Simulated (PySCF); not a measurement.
PySCF input file for Si(H)(Me)2(OH) (C2H8OSi), SMILES [SiH](C)(O)C, PBE/def2-TZVP. Coordinates come from a B3LYP-D3(BJ)/def2-SVP optimisation. One conformer was computed; it need not be the lowest.

```python
import numpy as np
from pyscf import gto, scf, dft, lo
from pyscf.data import radii
from pyscf.prop.polarizability import rks as pol

mol = gto.M(
    atom='''
    Si    0.36621452   -0.07485318   -0.00000000
    C    -0.20580291    0.84256057    1.53991894
    C    -0.20580291    0.84256060   -1.53991892
    O    -0.17774774   -1.66279115   -0.00000002
    H     1.84957703   -0.19678747   -0.00000000
    H    -1.30426350    0.94311868    1.56407742
    H     0.10698712    0.31498981    2.45522713
    H     0.22080998    1.85923094    1.57067295
    H     0.10698711    0.31498985   -2.45522713
    H    -1.30426351    0.94311871   -1.56407739
    H     0.22080998    1.85923097   -1.57067291
    H    -1.13203072   -1.79834478   -0.00000002
    ''',
    basis='def2-TZVP',
    charge=0,
    spin=0,
    symmetry=True,
    max_memory=1600,
    verbose=4,
)
mf = dft.RKS(mol, xc='pbe').density_fit(auxbasis='def2-universal-jkfit')
mf.grids.level = 3
mf.conv_tol = 1e-10
mf.max_cycle = 100
mf.kernel()
mf.analyze()

# [left out here: the lines that compute and print the populations, bond orders and multipoles]
```

Output:

```
PySCF version 2.14.0

[INPUT] verbose = 4
[INPUT] num. atoms = 12
[INPUT] num. electrons = 42
[INPUT] charge = 0
[INPUT] spin (= nelec alpha-beta = 2S) = 0
[INPUT] symmetry True subgroup None
[INPUT] Mole.unit = angstrom
[INPUT] Symbol           X                Y                Z      unit          X                Y                Z       unit  Magmom
[INPUT]  1 Si     0.366214520000  -0.074853180000   0.000000000000 AA    0.692045145639  -0.141452009753   0.000000000000 Bohr   0.0
[INPUT]  2 C     -0.205802910000   0.842560570000   1.539918940000 AA   -0.388911135539   1.592208720657   2.910025050631 Bohr   0.0
[INPUT]  3 C     -0.205802910000   0.842560600000  -1.539918920000 AA   -0.388911135539   1.592208777349  -2.910025012836 Bohr   0.0
[INPUT]  4 O     -0.177747740000  -1.662791150000  -0.000000020000 AA   -0.335894547860  -3.142219875851  -0.000000037795 Bohr   0.0
[INPUT]  5 H      1.849577030000  -0.196787470000   0.000000000000 AA    3.495194032986  -0.371874423046   0.000000000000 Bohr   0.0
[INPUT]  6 H     -1.304263500000   0.943118680000   1.564077420000 AA   -2.464700809267   1.782236008161   2.955677961416 Bohr   0.0
[INPUT]  7 H      0.106987120000   0.314989810000   2.455227130000 AA    0.202176355656   0.595244472929   4.639706849302 Bohr   0.0
[INPUT]  8 H      0.220809980000   1.859230940000   1.570672950000 AA    0.417270387771   3.513437278918   2.968141706763 Bohr   0.0
[INPUT]  9 H      0.106987110000   0.314989850000  -2.455227130000 AA    0.202176336759   0.595244548518  -4.639706849302 Bohr   0.0
[INPUT] 10 H     -1.304263510000   0.943118710000  -1.564077390000 AA   -2.464700828164   1.782236064853  -2.955677904725 Bohr   0.0
[INPUT] 11 H      0.220809980000   1.859230970000  -1.570672910000 AA    0.417270387771   3.513437335609  -2.968141631174 Bohr   0.0
[INPUT] 12 H     -1.132030720000  -1.798344780000  -0.000000020000 AA   -2.139228025394  -3.398379111741  -0.000000037795 Bohr   0.0

nuclear repulsion = 177.593609032573
[...]
MO #125 (A' #75), energy= 2.51914084738396 occ= 0
MO #126 (A" #51), energy= 2.5271627787653 occ= 0
MO #127 (A" #52), energy= 2.60951714651354 occ= 0
MO #128 (A' #76), energy= 2.6568675434428 occ= 0
MO #129 (A' #77), energy= 2.73750900917672 occ= 0
MO #130 (A" #53), energy= 2.74011546254966 occ= 0
MO #131 (A" #54), energy= 2.79485533122831 occ= 0
MO #132 (A' #78), energy= 2.80078025059591 occ= 0
MO #133 (A' #79), energy= 2.84663383682786 occ= 0
MO #134 (A" #55), energy= 3.01307264537934 occ= 0
MO #135 (A" #56), energy= 3.02164640904877 occ= 0
MO #136 (A' #80), energy= 3.0769880332866 occ= 0
MO #137 (A' #81), energy= 3.09888210292094 occ= 0
MO #138 (A' #82), energy= 3.12523515938055 occ= 0
MO #139 (A" #57), energy= 3.16200592302776 occ= 0
MO #140 (A" #58), energy= 3.18290218289006 occ= 0
MO #141 (A' #83), energy= 3.21946225364672 occ= 0
MO #142 (A" #59), energy= 3.24480094555164 occ= 0
MO #143 (A" #60), energy= 3.24816372385213 occ= 0
MO #144 (A' #84), energy= 3.25006584524642 occ= 0
MO #145 (A' #85), energy= 3.31170438815801 occ= 0
MO #146 (A' #86), energy= 3.36431725476446 occ= 0
MO #147 (A' #87), energy= 3.44134656971708 occ= 0
MO #148 (A" #61), energy= 3.48171177519066 occ= 0
MO #149 (A' #88), energy= 3.49322336241762 occ= 0
MO #150 (A" #62), energy= 3.50279341337813 occ= 0
MO #151 (A' #89), energy= 3.55416027644953 occ= 0
MO #152 (A" #63), energy= 3.55973067600573 occ= 0
MO #153 (A' #90), energy= 3.73599619300505 occ= 0
MO #154 (A" #64), energy= 4.13031368656759 occ= 0
MO #155 (A" #65), energy= 4.13509248951939 occ= 0
MO #156 (A' #91), energy= 4.14438629784398 occ= 0
MO #157 (A' #92), energy= 4.16049310386468 occ= 0
MO #158 (A' #93), energy= 4.26467035181229 occ= 0
MO #159 (A" #66), energy= 4.27207667001366 occ= 0
MO #160 (A' #94), energy= 5.03344139761475 occ= 0
MO #161 (A" #67), energy= 5.04904555958799 occ= 0
MO #162 (A' #95), energy= 5.10548252854912 occ= 0
MO #163 (A" #68), energy= 5.11728691241685 occ= 0
MO #164 (A" #69), energy= 5.31343632499505 occ= 0
MO #165 (A' #96), energy= 5.35815340994776 occ= 0
MO #166 (A' #97), energy= 6.05162675949505 occ= 0
MO #167 (A' #98), energy= 6.1647972948502 occ= 0
MO #168 (A" #70), energy= 6.26841518622245 occ= 0
MO #169 (A' #99), energy= 6.37970139538608 occ= 0
MO #170 (A" #71), energy= 6.38297470225701 occ= 0
MO #171 (A' #100), energy= 6.46369436094999 occ= 0
MO #172 (A" #72), energy= 6.50849036035345 occ= 0
MO #173 (A' #101), energy= 6.80485169340593 occ= 0
MO #174 (A' #102), energy= 6.89481969223205 occ= 0
MO #175 (A' #103), energy= 11.6037650476181 occ= 0
MO #176 (A" #73), energy= 21.8883240658334 occ= 0
MO #177 (A' #104), energy= 21.9263469866819 occ= 0
MO #178 (A' #105), energy= 43.0862931035278 occ= 0
 ** Mulliken pop on meta-lowdin orthogonal AOs  **
 ** Mulliken pop  **
pop of  0 Si 1s           1.99998
pop of  0 Si 2s           1.99957
pop of  0 Si 3s           0.97772
pop of  0 Si 4s           0.00359
pop of  0 Si 5s           0.00035
pop of  0 Si 2px          1.99979
pop of  0 Si 2py          1.99978
pop of  0 Si 2pz          1.99980
pop of  0 Si 3px          0.77405
pop of  0 Si 3py          0.49651
pop of  0 Si 3pz          0.69427
pop of  0 Si 4px          0.00683
pop of  0 Si 4py          0.01000
pop of  0 Si 4pz          0.00771
pop of  0 Si 5px          0.00067
pop of  0 Si 5py          0.00192
pop of  0 Si 5pz          0.00102
pop of  0 Si 6px          0.00010
pop of  0 Si 6py          0.00021
pop of  0 Si 6pz          0.00016
pop of  0 Si 3dxy         0.00686
pop of  0 Si 3dyz         0.01284
pop of  0 Si 3dz^2        0.00515
pop of  0 Si 3dxz         0.00464
pop of  0 Si 3dx2-y2      0.01080
pop of  0 Si 4dxy         0.00123
pop of  0 Si 4dyz         0.00288
pop of  0 Si 4dz^2        0.00274
pop of  0 Si 4dxz         0.00080
pop of  0 Si 4dx2-y2      0.00353
pop of  0 Si 4f-3         0.00033
pop of  0 Si 4f-2         0.00017
pop of  0 Si 4f-1         0.00094
pop of  0 Si 4f+0         0.00018
pop of  0 Si 4f+1         0.00036
pop of  0 Si 4f+2         0.00045
pop of  0 Si 4f+3         0.00057
pop of  1 C 1s            1.99985
pop of  1 C 2s            1.09324
pop of  1 C 3s            0.00177
pop of  1 C 4s            0.00305
pop of  1 C 5s            0.00027
pop of  1 C 2px           1.14093
pop of  1 C 2py           1.15862
pop of  1 C 2pz           1.21196
pop of  1 C 3px           0.00193
pop of  1 C 3py           0.00120
pop of  1 C 3pz           0.00196
pop of  1 C 4px           0.00025
pop of  1 C 4py           0.00032
pop of  1 C 4pz           0.00034
pop of  1 C 3dxy          0.00055
pop of  1 C 3dyz          0.00083
pop of  1 C 3dz^2         0.00073
pop of  1 C 3dxz          0.00052
pop of  1 C 3dx2-y2       0.00085
pop of  1 C 4dxy          0.00011
pop of  1 C 4dyz          0.00022
pop of  1 C 4dz^2         0.00037
pop of  1 C 4dxz          0.00022
pop of  1 C 4dx2-y2       0.00033
pop of  1 C 4f-3          0.00002
pop of  1 C 4f-2          0.00004
pop of  1 C 4f-1          0.00096
pop of  1 C 4f+0          0.00004
pop of  1 C 4f+1          0.00038
pop of  1 C 4f+2          0.00002
pop of  1 C 4f+3          0.00078
pop of  2 C 1s            1.99985
pop of  2 C 2s            1.09324
pop of  2 C 3s            0.00177
pop of  2 C 4s            0.00305
pop of  2 C 5s            0.00027
pop of  2 C 2px           1.14093
pop of  2 C 2py           1.15862
pop of  2 C 2pz           1.21196
pop of  2 C 3px           0.00193
pop of  2 C 3py           0.00120
pop of  2 C 3pz           0.00196
pop of  2 C 4px           0.00025
pop of  2 C 4py           0.00032
pop of  2 C 4pz           0.00034
pop of  2 C 3dxy          0.00055
pop of  2 C 3dyz          0.00083
pop of  2 C 3dz^2         0.00073
pop of  2 C 3dxz          0.00052
pop of  2 C 3dx2-y2       0.00085
pop of  2 C 4dxy          0.00011
pop of  2 C 4dyz          0.00022
pop of  2 C 4dz^2         0.00037
pop of  2 C 4dxz          0.00022
pop of  2 C 4dx2-y2       0.00033
pop of  2 C 4f-3          0.00002
pop of  2 C 4f-2          0.00004
pop of  2 C 4f-1          0.00096
pop of  2 C 4f+0          0.00004
pop of  2 C 4f+1          0.00038
pop of  2 C 4f+2          0.00002
pop of  2 C 4f+3          0.00078
pop of  3 O 1s            1.99993
pop of  3 O 2s            1.64289
pop of  3 O 3s            0.00268
pop of  3 O 4s            0.00101
pop of  3 O 5s            0.00008
pop of  3 O 2px           1.47022
pop of  3 O 2py           1.69885
pop of  3 O 2pz           1.88640
pop of  3 O 3px           0.00355
pop of  3 O 3py           0.00490
pop of  3 O 3pz           0.00683
pop of  3 O 4px           0.00028
pop of  3 O 4py           0.00084
pop of  3 O 4pz           0.00015
pop of  3 O 3dxy          0.00184
pop of  3 O 3dyz          0.00159
pop of  3 O 3dz^2         0.00272
pop of  3 O 3dxz          0.00056
pop of  3 O 3dx2-y2       0.00434
pop of  3 O 4dxy          0.00026
pop of  3 O 4dyz          0.00020
pop of  3 O 4dz^2         0.00035
pop of  3 O 4dxz          0.00003
pop of  3 O 4dx2-y2       0.00030
pop of  3 O 4f-3          0.00015
pop of  3 O 4f-2          0.00005
pop of  3 O 4f-1          0.00015
pop of  3 O 4f+0          0.00015
pop of  3 O 4f+1          0.00027
pop of  3 O 4f+2          0.00000
pop of  3 O 4f+3          0.00033
pop of  4 H 1s            1.10974
pop of  4 H 2s            0.00295
pop of  4 H 3s            0.00073
pop of  4 H 2px           0.00357
pop of  4 H 2py           0.00017
pop of  4 H 2pz           0.00008
pop of  5 H 1s            0.86944
pop of  5 H 2s            0.00353
pop of  5 H 3s            0.00223
pop of  5 H 2px           0.00050
pop of  5 H 2py           0.00007
pop of  5 H 2pz           0.00012
pop of  6 H 1s            0.85907
pop of  6 H 2s            0.00381
pop of  6 H 3s            0.00234
pop of  6 H 2px           0.00008
pop of  6 H 2py           0.00017
pop of  6 H 2pz           0.00041
pop of  7 H 1s            0.86063
pop of  7 H 2s            0.00329
pop of  7 H 3s            0.00226
pop of  7 H 2px           0.00013
pop of  7 H 2py           0.00046
pop of  7 H 2pz           0.00013
pop of  8 H 1s            0.85907
pop of  8 H 2s            0.00381
pop of  8 H 3s            0.00234
pop of  8 H 2px           0.00008
pop of  8 H 2py           0.00017
pop of  8 H 2pz           0.00041
pop of  9 H 1s            0.86944
pop of  9 H 2s            0.00353
pop of  9 H 3s            0.00223
pop of  9 H 2px           0.00050
pop of  9 H 2py           0.00007
pop of  9 H 2pz           0.00012
pop of  10 H 1s           0.86063
pop of  10 H 2s           0.00329
pop of  10 H 3s           0.00226
pop of  10 H 2px          0.00013
pop of  10 H 2py          0.00046
pop of  10 H 2pz          0.00013
pop of  11 H 1s           0.64358
pop of  11 H 2s           0.00625
pop of  11 H 3s           0.00595
pop of  11 H 2px          0.00073
pop of  11 H 2py          0.00141
pop of  11 H 2pz          0.00177
 [note: PySCF takes these on meta-Lowdin orbitals]
 ** Mulliken atomic charges  **
charge of    0Si =      0.97152
charge of    1C =     -0.62266
charge of    2C =     -0.62266
charge of    3O =     -0.73190
charge of    4H =     -0.11724
charge of    5H =      0.12410
charge of    6H =      0.13411
charge of    7H =      0.13310
charge of    8H =      0.13411
charge of    9H =      0.12410
charge of   10H =      0.13310
charge of   11H =      0.34031
Dipole moment(X, Y, Z, Debye): -1.56553,  1.03434, -0.00000
Mulliken charges [ 0.4204 -0.4783 -0.4783 -0.495  -0.0463  0.1213  0.1405  0.127   0.1405
  0.1213  0.127   0.3   ] spin [0. 0. 0. 0. 0. 0. 0. 0. 0. 0. 0. 0.]
lowdin charges [ 0.1156 -0.4615 -0.4615 -0.119  -0.0286  0.1277  0.132   0.1324  0.132
  0.1277  0.1324  0.1709] spin [0. 0. 0. 0. 0. 0. 0. 0. 0. 0. 0. 0.]
meta_lowdin charges [ 0.9715 -0.6227 -0.6227 -0.7319 -0.1172  0.1241  0.1341  0.1331  0.1341
  0.1241  0.1331  0.3403] spin [0. 0. 0. 0. 0. 0. 0. 0. 0. 0. 0. 0.]
IAO charges [ 1.1311 -0.758  -0.758  -0.7777 -0.1463  0.152   0.1628  0.161   0.1628
  0.152   0.161   0.3573] spin [0. 0. 0. 0. 0. 0. 0. 0. 0. 0. 0. 0.]
bond order Si1-C2: Mayer 0.977, Wiberg (Lowdin) 1.203
bond order Si1-C3: Mayer 0.977, Wiberg (Lowdin) 1.203
bond order Si1-O4: Mayer 1.198, Wiberg (Lowdin) 1.639
bond order Si1-H5: Mayer 0.941, Wiberg (Lowdin) 0.890
bond order C2-H6: Mayer 0.945, Wiberg (Lowdin) 0.903
bond order C2-H7: Mayer 0.949, Wiberg (Lowdin) 0.903
bond order C2-H8: Mayer 0.939, Wiberg (Lowdin) 0.900
bond order C3-H9: Mayer 0.949, Wiberg (Lowdin) 0.903
bond order C3-H10: Mayer 0.945, Wiberg (Lowdin) 0.903
bond order C3-H11: Mayer 0.939, Wiberg (Lowdin) 0.900
bond order Si1-H12: Mayer 0.032, Wiberg (Lowdin) 0.105
bond order O4-H12: Mayer 0.888, Wiberg (Lowdin) 1.028
dipole / D [-1.5655  1.0343 -0.    ] traceless quadrupole (Buckingham) / D A [[ 2.7874  4.5487  0.    ]
 [ 4.5487 -2.6754 -0.    ]
 [ 0.     -0.     -0.112 ]]
ESP charges [ 0.9758 -0.8334 -0.8334 -0.732  -0.1649  0.1938  0.1937  0.196   0.1937
  0.1938  0.196   0.4208]
Isotropic polarizability 55.9714070152
Polarizability anisotropy 6.91267756364
 [note: PySCF takes this from the diagonal elements only (52.71, 54.78, 60.42 bohr^3); it leaves out the xy element, -0.96 bohr^3, so the full anisotropy is slightly larger]
```

The run converged.

Cost: about 60 core-seconds (a rough figure).
